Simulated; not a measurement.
Reactions of C$_{2}$H$_{5}$FO$_{2}$Si, SMILES `C=C(F)[SiH](O)O`.

Calculated with an electronic-structure code (gas phase, PBE0-D4/def2-TZVP geometries, no zero-point term in ΔE). CCSD(T)/CBS adds triple-zeta CCSD(T) − MP2 to the extrapolated MP2 energy (def2 sets, frozen cores). This one scheme is used for every species. DFT in def2-TZVPP. Each species was taken in one conformer, which may not be the lowest.

| reaction | CCSD(T)/CBS(def2) (kJ/mol) |
| --- | --- |
| `C=C(F)[SiH](O)O` → `O=C[SiH](O)CF` | 178 |
| `C=C(F)[SiH](O)O` + H₂ → `C=C(F)[SiH2]O` + H₂O | ? |
| `C=C(F)[SiH](O)O` + H–F → `C=C(F)F` + `O[SiH2]O` | 66 |
| `C=C(F)[SiH](O)O` + `O[SiH2]F` → `O[SiH](O)O[SiH2]F` + `C=CF` | ? |
| `C=C(F)[SiH](O)O` + H₂ → `C=C[SiH](O)O` + H–F | -105 |
| `C=C(F)[SiH](O)O` → `C=CF` + `O[Si]O` | 132 |
| `C=C(F)[SiH](O)O` + `N[SiH](O)Cl` → `O[SiH](O)N[SiH](O)Cl` + `C=CF` | -88 |

Question: Fill in the missing values. (Estimate.)

Answer: Computed: `C=C(F)[SiH](O)O` + H₂ → `C=C(F)[SiH2]O` + H₂O: +93.1 kJ/mol; `C=C(F)[SiH](O)O` + `O[SiH2]F` → `O[SiH](O)O[SiH2]F` + `C=CF`: -137.1 kJ/mol.

Largest T1 diagnostic: 0.015, for `O[Si]O`.

Wall-clock times of runs on species here: PBE0-D4/def2-TZVP vibrational analysis (12 runs), 0.15 s to 2.4 min each. They ran on 2 to 4 threads of Arm Neoverse V1 or Arm Neoverse V2 (where recorded). Some shared hosts; development build.
